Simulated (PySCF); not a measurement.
## Working out the ionisation energy of Ca+

Ca+ [Ar] 4s1 (2S) → Ca(2+) [Ar] (1S). Computed with PySCF 2.14 in aug-cc-pwCVTZ-X2C, with scalar relativity by spin-free X2C-1e. Frozen: [Ne]. Energies in hartree (1 hartree = 27.21139 eV):

```json
{"part": "UHF", "Ca+ (lower)": "-679.447951", "Ca(2+) (upper)": "-679.030580"}
{"part": "CCSD correlation", "Ca+ (lower)": "-0.241518", "Ca(2+) (upper)": "-0.225223"}
{"part": "(T)", "Ca+ (lower)": "-0.005730", "Ca(2+) (upper)": "-0.004594"}
```

Q: What does Hartree-Fock give?

A: (-679.030580) − (-679.447951) = 0.417371 hartree = 11.357 eV.

Q: What do CCSD and CCSD(T) give?

A: The CCSD correlation energies differ by 0.016295 hartree = 0.443 eV and the triples by 0.001136 hartree = 0.031 eV, so CCSD gives 11.800 eV and CCSD(T) 11.831 eV.

Measured between the centres of the two terms (NIST): 11.872 eV, so CCSD(T) (valence and next inner shell) is off by -0.041 eV.

What remains against the reference includes basis incompleteness, the frozen core and higher excitations.
